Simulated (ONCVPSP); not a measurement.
**PBE ONCV dataset for aluminium, non-relativistic all-electron reference.**

| Item | Value |
| --- | --- |
| Element | aluminium |
| Generator | ONCVPSP 4.0.1 |
| Type | optimised norm-conserving Vanderbilt (ONCV) |
| Functional | PBE |
| Relativity | non-relativistic |
| Frozen core | [Ne] |
| Valence charge | 3 |
| Reference configuration | 3s1.5 3p1.5 |
| Partial waves | 3s: rc 2.00 bohr, ncon 3, nbas 7, qcut 3.3 1/bohr, 2 projectors, debl 3.5 Ha; 3p: rc 1.80 bohr, ncon 4, nbas 8, qcut 5.6 1/bohr, 1 projector; d scattering state at 0.02 Ha: rc 1.65 bohr, ncon 3, nbas 8, qcut 5.4 1/bohr, 1 projector |
| Local potential | polynomial inside 1.25 bohr (lpopt 3, dvloc0 4 Ha) |
| Core correction | polynomial model core, fcfact 0.55 |

What the tests gave:

```json
{
  "Cutoffs needed": "5.0 Ha and 18 Ha (the cutoffs (Ha) at which the residual kinetic energy of the hardest occupied pseudo-wave falls to 1 and 0.1 mHa per electron) The cutoffs count occupied waves only; projector 2 of the s channel, the hardest unoccupied one, needs 43 Ha at the loose tolerance.",
  "Ghost test": "no bound ghost flagged; no localised positive-energy state flagged",
  "Largest excitation error": "+9.5 meV (all-electron minus pseudo) for 3s1 3p0, out of 4 test configurations",
  "rms error of d²Exc/dni dnj": "2.70 mHa without and 0.33 mHa with the model core"
}
```

Generation and tests took about 3.7 s on one core of a shared server CPU.
